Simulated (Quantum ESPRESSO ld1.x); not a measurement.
Results of a calculation; reference values are marked as such.
All-electron atom: Cf XX in [Xe] 4f14 5d10 6s1 (the NIST ground configuration). Level of theory: scalar-relativistic Kohn-Sham, revPBE, spin-unpolarised, spherical densities, point nucleus (ld1.x of Quantum ESPRESSO 7.5).

Normalised radial functions P(r) = r R(r), r in bohr:

r              4p       4d       5d
0.00236    0.0546   0.0008   0.0004
0.003123   0.0838   0.0016   0.0008
0.004132   0.1275   0.0033   0.0017
0.005424   0.1894   0.0067   0.0034
0.007176   0.2795   0.0137   0.0070
0.009495   0.4011   0.0278   0.0142
0.01256    0.5533   0.0554   0.0283
0.01662    0.7198   0.1074   0.0548
0.02182    0.8549   0.1971   0.1004
0.02887    0.8887   0.3500   0.1779
0.0382     0.7087   0.5793   0.2931
0.05054    0.2322   0.8696   0.4363
0.06634   -0.4633   1.1295   0.5573
0.08778   -1.1156   1.1958   0.5669
0.1161    -1.1890   0.8284   0.3416
0.1537    -0.3414  -0.0623  -0.1424
0.2017     1.0249  -1.1567  -0.6535
0.2669     2.0140  -1.9129  -0.7962
0.3531     1.9030  -1.8478  -0.2574
0.4672     1.0706  -1.1623   0.6982
0.6133     0.3697  -0.4824   1.3473
0.8114     0.0676  -0.1161   1.2680
1.074      0.0058  -0.0145   0.6953
1.421      0.0002  -0.0008   0.2149
1.865      0.0000  0.0000   0.0351
2.467      0.0000  0.0000   0.0022
3.264      0.0000  0.0000   0.0000

4p: eigenvalue -1730.9 eV, 2 radial nodes at r = 0.0557, 0.165 bohr, <r> = 0.313 bohr, 90 % of the charge inside 0.452 bohr. 4d: eigenvalue -1329.1 eV, 1 radial node at r = 0.151 bohr, <r> = 0.324 bohr, 90 % of the charge inside 0.477 bohr. 5d: eigenvalue -503.40 eV, 2 radial nodes at r = 0.143, 0.382 bohr, <r> = 0.720 bohr, 90 % of the charge inside 1.03 bohr.

The run behind this took 0.82 s of wall time on one thread of Intel Xeon at 2.6 GHz. The host was shared with other jobs.
